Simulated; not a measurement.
Values are calculated unless marked as measured or tabulated.
All-electron atom: Ce11+ in [Ar] 3d10 4s2 4p5 4d10 5s1 5p1 (not the ground configuration).

Level of theory: scalar-relativistic Kohn-Sham, PW91, spin-polarised, spherical densities, finite nucleus; open shells are filled with parallel spins first (spin-orbit coupling, left out, can overturn this in heavy ions); Fermi nuclear charge, rms radius 4.8771 fm (a radial shooting solver on a logarithmic mesh with Libxc functionals).

Energy parts (Ry):
part                       energy
total                 -17642.8605
kinetic                18702.1675
electron-nucleus      -42082.3830
Hartree                 6144.7267
exchange-correlation    -407.3717

Orbitals (lengths in bohr, moments of r in powers of bohr; <r^-3> diverges for s and p1/2; r(max) is where P^2 peaks):
| orbital | occ. | eigenvalue (Ry) | <r^-3> | r(max) |
|---|---|---|---|---|
| 1s up | 1 | -2974.336 | - | 0.01574 |
| 1s down | 1 | -2974.283 | - | 0.01574 |
| 2s up | 1 | -488.1479 | - | 0.08906 |
| 2s down | 1 | -488.1181 | - | 0.08906 |
| 2p up | 3 | -438.7570 | 7978 | 0.07166 |
| 2p down | 3 | -438.7135 | 7977 | 0.07166 |
| 3s up | 1 | -116.1080 | - | 0.2545 |
| 3s down | 1 | -116.0630 | - | 0.2546 |
| 3p up | 3 | -100.3904 | 1600 | 0.2491 |
| 3p down | 3 | -100.3404 | 1600 | 0.2491 |
| 3d up | 5 | -78.05228 | 219.3 | 0.2051 |
| 3d down | 5 | -78.00359 | 219.3 | 0.2051 |
| 4s up | 1 | -34.07216 | - | 0.5888 |
| 4s down | 1 | -33.91969 | - | 0.5890 |
| 4p up | 3 | -28.84518 | 361.3 | 0.6129 |
| 4p down | 2 | -28.69119 | 361.4 | 0.6131 |
| 4d up | 5 | -21.28264 | 42.43 | 0.6394 |
| 4d down | 5 | -21.12404 | 42.58 | 0.6394 |
| 5s up | 1 | -14.07010 | - | 1.247 |
| 5s down | 0 | -13.81155 | - | 1.247 |
| 5p up | 1 | -12.32009 | 93.55 | 1.340 |
| 5p down | 0 | -12.06375 | 93.31 | 1.344 |

The highest occupied level is 5p up at -167.62 eV. The configuration is held as typed, so some empty levels lie below it. The electron density at the nucleus is 3.978e+05 e/bohr^3 (large components only). Summed over all electrons, <r^2> = 14.73 bohr^2, which gives a Langevin (diamagnetic) susceptibility term of -11.7 x 10^-6 cm^3/mol. The density falls to 0.001 e/bohr^3 at r = 2.48 bohr. Spin moment in Bohr magnetons: 3.

The run behind this took 0.3 s of wall time on one thread (processor not recorded).
